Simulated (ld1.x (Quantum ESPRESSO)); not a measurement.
**Pseudopotential generation for O (Z = 8): ultrasoft, PW91, scalar-relativistic.**

Input for ld1.x (Quantum ESPRESSO) 7.5:

```
&input
   title='O', zed=8., rel=1, dft='PW91', iswitch=3,
   config='[He] 2s1.5 2p4.5 3d-2',
   nld=3, rlderiv=1.60, eminld=-4.0, emaxld=5.0, deld=0.02
 /
 &inputp
   pseudotype=3, tm=.true., lloc=-1, rcloc=0.80,
   nlcc=.false.,
   file_pseudopw='O.UPF', file_wfcaegen='ae.wfc', file_wfcncgen='nc.wfc', file_beta='beta', file_chi='chi', file_wfcusgen='us.wfc'
 /
6
2S  1  0   1.50   0.00  0.65  0.90  0.0
2S  1  0   0.00  -0.70  0.65  0.90  0.0
2P  2  1   4.50   0.00  1.15  1.45  0.0
2P  2  1   0.00   0.70  1.15  1.45  0.0
3D  3  2  -2.00  -0.05  0.80  1.10  0.0
3D  3  2  -2.00   0.55  0.80  1.10  0.0
 &test
   configts(1)='2s1.5 2p4.5'
 /
```

Command:

```bash
ld1.x < O.in > O.out
```

Resulting log (shortened: banner, matrices, multipoles, cross overlaps and the repeated all-electron block are left out):

```
Program LD1 v.7.5
     --------------------------- All-electron run ----------------------------

     O
     scalar relativistic calculation

     atomic number is  8.00
     dft =PW91   lsd =0 sic =0 latt =0  beta=0.20 tr2=1.0E-14
     Exchange-correlation= PW91
                           (   1   4   2   2   0   0   0)
     mesh =1095 r(mesh) =  99.04343 a.u. xmin = -7.00 dx = 0.01250
     1 Ry =  13.60569312 eV, c = 137.03599908

     n l     nl                  e(Ry)          e(Ha)          e(eV)
     1 0     1S 1( 2.00)       -37.8850       -18.9425      -515.4519
     2 0     2S 1( 1.50)        -1.7814        -0.8907       -24.2375
     2 1     2P 1( 4.50)        -0.6852        -0.3426        -9.3225

     final scf error:  5.1E-15 reached in  24 iterations

     Etot =    -149.562805 Ry,     -74.781402 Ha,   -2034.905624 eV

     Ekin =     149.340051 Ry,      74.670025 Ha,    2031.874902 eV
     Encl =    -355.067310 Ry,    -177.533655 Ha,   -4830.936856 eV
     Eh   =      72.759343 Ry,      36.379672 Ha,     989.941296 eV
     Exc  =     -16.594889 Ry,      -8.297444 Ha,    -225.784966 eV

     normalization and overlap integrals

     s(1S/1S) =  1.000000  <r> =   0.1995  <r2> =    0.0538  r(max) =   0.1298
     s(2S/2S) =  1.000000  <r> =   1.1383  <r2> =    1.5770  r(max) =   0.8677
     s(2P/2P) =  1.000000  <r> =   1.2602  <r2> =    2.1178  r(max) =   0.8151

     ------------------------ End of All-electron run ------------------------

     --------------------- Generating US pseudopotential ---------------------

      Generating local potential from pseudized AE potential:
      Matching radius rcloc =   0.8000

      Local pseudo, rcloc= 0.795 Estimated cut-off energy=    38.10 Ry

      Wfc   2S  rcut= 0.651  Using Troullier-Martins method
      Wfc-us  2S rcutus= 0.901  Estimated cut-off energy=    55.15 Ry

      Wfc   2S  rcut= 0.651  Using Troullier-Martins method
      Wfc-us  2S rcutus= 0.901  Estimated cut-off energy=    57.15 Ry

      Wfc   2P  rcut= 1.157  Using Troullier-Martins method
      Wfc-us  2P rcutus= 1.449  Estimated cut-off energy=    37.37 Ry

      Wfc   2P  rcut= 1.157  Using Troullier-Martins method
      Wfc-us  2P rcutus= 1.449  Estimated cut-off energy=    49.50 Ry

      Wfc   3D  rcut= 0.795  Using Troullier-Martins method
      Wfc-us  3D rcutus= 1.100  Estimated cut-off energy=    83.77 Ry

      Wfc   3D  rcut= 0.795  Using Troullier-Martins method
      Wfc-us  3D rcutus= 1.100  Estimated cut-off energy=    84.28 Ry

     ------------------- End of pseudopotential generation -------------------

     Computing logarithmic derivative in   1.59094
     Message from routine run_pseudo:
     Warning: convergence not achieved
     Computing logarithmic derivative in   1.59094
     Computing the partial wave expansion
     R is outside the sphere for l=    0 j= 0.00
     R is outside the sphere for l=    0 j= 0.00
     R is outside the sphere for l=    1 j= 0.00
     R is outside the sphere for l=    1 j= 0.00
     R is outside the sphere for l=    2 j= 0.00
     R is outside the sphere for l=    2 j= 0.00

     ---------------------- Testing the pseudopotential ----------------------

     O
     scalar relativistic calculation

     atomic number is  8.00   valence charge is  6.00
     dft =PW91   lsd =0 sic =0 latt =0  beta=0.20 tr2=1.0E-14
     mesh =1095 r(mesh) =  99.04343 xmin = -7.00 dx = 0.01250

     n l     nl             e AE (Ry)        e PS (Ry)    De AE-PS (Ry)
     1 0     2S   1( 1.50)       -1.78143       -1.78145        0.00003
     2 1     2P   1( 4.50)       -0.68519       -0.68520        0.00000

     eps = 1.2E-12  iter =201

     Etot =    -149.562805 Ry,     -74.781402 Ha,   -2034.905624 eV
     Etotps =   -30.998424 Ry,     -15.499212 Ha,    -421.755048 eV

     Ekin =      14.646783 Ry,       7.323391 Ha,     199.279635 eV
     Encl =     -74.608661 Ry,     -37.304330 Ha,   -1015.102541 eV
     Ehrt =      27.156515 Ry,      13.578258 Ha,     369.483211 eV
     Ecxc =      -6.511199 Ry,      -3.255599 Ha,     -88.589372 eV
     Epseu=       8.318137 Ry,       4.159069 Ha,     113.174020 eV

     ---------------------- End of pseudopotential test ----------------------
```

The ghost test of this file was not conclusive. Its overlap operator is not positive definite in a basis up to 400 Ry (lowest eigenvalue d -18.69), so the file is unfit for use: the generalised eigenproblem breaks down once the basis is large enough, and its test numbers describe a broken file.

Generation and configuration tests took about 3.3 s on one core of a shared server CPU.
